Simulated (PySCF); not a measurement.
# Calculated NMR parameters of C#C[Si@]1(C)C[C@@H](COC)C1

```
Formula                               : C8H14OSi
SMILES                                : C#C[Si@]1(C)C[C@@H](COC)C1
InChI                                 : InChI=1S/C8H14OSi/c1-4-10(3)6-8(7-10)5-9-2/h1,8H,5-7H2,2-3H3/t8-,10-
Point group of the computed structure : Cs
Degrees of unsaturation               : 3
Carbon signals                        : 7
Proton signals                        : 7
```

Numbering as in the mapped SMILES `[CH:1]#[C:2][Si@:3]1([CH3:4])[CH2:5][C@@H:6]([CH2:7][O:8][CH3:9])[CH2:10]1`; H(Xn) means a hydrogen on atom n. Ha(C5), Ha(C10) are cis to C7 on the ring; Hb(C5), Hb(C10) are trans to C7 on the ring.

PySCF 2.14 calculation with GIAO PBE0/pcSseg-1 shieldings and structure optimised with GFN2-xTB; non-relativistic, a single conformation, fast rotation and ring inversion assumed for equivalent nuclei, no solvent model.

Referencing at the same level of theory: 1H, 13C, 29Si against TMS; H2O for 17O.

| carbon | δC, type | δH (multiplicity) | HMBC from (2–3 bonds) | span of the C tensor (ppm) |
| --- | --- | --- | --- | --- |
| C1 | 102.8, CH | 2.01 (s) | – | 235 |
| C2 | 93.8, C | – | H(C1), Hb(C5)/Hb(C10), Ha(C5)/Ha(C10), H(C4) | 303 |
| C4 | -1.2, CH3 | 0.43 (s) | Hb(C5)/Hb(C10), Ha(C5)/Ha(C10) | 8 |
| C5/C10 | 22.2, CH2 | Hb(C5) 1.85 (m); Ha(C5) 1.29 (m) | H(C7), H(C6), Hb(C5)/Hb(C10), Ha(C5)/Ha(C10), H(C4) | 45 |
| C6 | 33.8, CH | 2.53 (m) | H(C7), Hb(C5)/Hb(C10), Ha(C5)/Ha(C10) | 4 |
| C7 | 84.0, CH2 | 3.42 (d) | H(C9), H(C6), Hb(C5)/Hb(C10), Ha(C5)/Ha(C10) | 49 |
| C9 | 61.1, CH3 | 3.56 (s) | H(C7) | 91 |

Other nuclei:
```
atoms  nucleus                                  environment  δ (ppm)  σ (ppm)
  Si3     29Si  silicon bonded to 4 C, in a 4-membered ring    -16.9    366.0
   O8      17O                                 ether oxygen     18.6    317.5
```

Carbon types of the structure: 1 × C, 2 × CH, 3 × CH2, 2 × CH3, which accounts for all hydrogens. δC 102.8: terminal alkyne carbon; the triple bond shields along its axis, which puts it between sp3 and sp2 carbons. δC 93.8: alkyne carbon; the triple bond shields along its axis, which puts it between sp3 and sp2 carbons. δC 84.0: sp3 CH2 bonded to O; pulled downfield by the heteroatom. δC 61.1: methyl carbon bonded to O; deshielded by the electronegative neighbour. δC -1.2: methyl carbon bonded to Si; an electropositive neighbour leaves it electron-rich and shielded.

Shifts are as computed. Against solution values, carbons near 30 ppm lie about +3 ppm off and those near 130 ppm about +5 ppm. Of 1211 compounds with measured shifts, 218 miss one by over three times the rms of a fit or turn the order of signals round; such compounds aren't used in these exercises. Experimental scales use liquid or dissolved standards, which lie at an offset from isolated H2O (liquid H2O: subtract about 36 ppm). No couplings were computed; multiplicities are counted from neighbouring protons, with m where these are inequivalent, close in shift, in a saturated or five-membered ring or joined by F or P, and br s for small geminal =CH2 splittings.

The PBE0/pcSseg-1 NMR shielding run behind this (24 atoms in its input) took 1.8 min (wall time) on one thread of Intel Xeon at 2.7 GHz, with a peak memory of 1.2 GiB. The host was shared with other jobs, which can slow a run.
